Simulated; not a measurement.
All-electron atom: the cobalt ion Co+ in [Ne] 3s1 3p6 3d9 (not the ground configuration).

Calculated with a radial shooting solver on a logarithmic mesh with Libxc functionals: Dirac Kohn-Sham, PBEsol, spin-unpolarised, spherical densities, finite nucleus; open shells fill j = l - 1/2 first; Fermi nuclear charge, rms radius 3.7875 fm.

Energy parts (eV):
| part | energy |
|---|---|
| total | -37776.743 |
| kinetic | 38334.618 |
| electron-nucleus | -90520.864 |
| Hartree | 15986.506 |
| exchange-correlation | -1577.003 |

Orbitals (lengths in bohr, moments of r in powers of bohr):
\begin{tabular}{lrrr}
orbital & occ. & eigenvalue (eV) & <r^4> \\ \hline
1s1/2 & 2 & -7592.379 & 0.00004646 \\
2s1/2 & 2 & -902.3540 & 0.01036 \\
2p1/2 & 2 & -784.0544 & 0.007594 \\
2p3/2 & 4 & -769.2162 & 0.007957 \\
3s1/2 & 1 & -106.5238 & 0.7974 \\
3p1/2 & 2 & -71.2676 & 1.098 \\
3p3/2 & 4 & -69.4299 & 1.155 \\
3d3/2 & 4 & -13.2028 & 8.090 \\
3d5/2 & 5 & -13.0194 & 8.362 \\
\end{tabular}

The highest occupied level is 3d5/2 at -13.019 eV. The density falls to 0.001 e/bohr^3 at r = 3.40 bohr.

Run on one thread of a shared host, so times are rough (Arm Neoverse V2): 0.08 s of CPU time, 0.08 s wall, 16 iterations on 2189 mesh points.
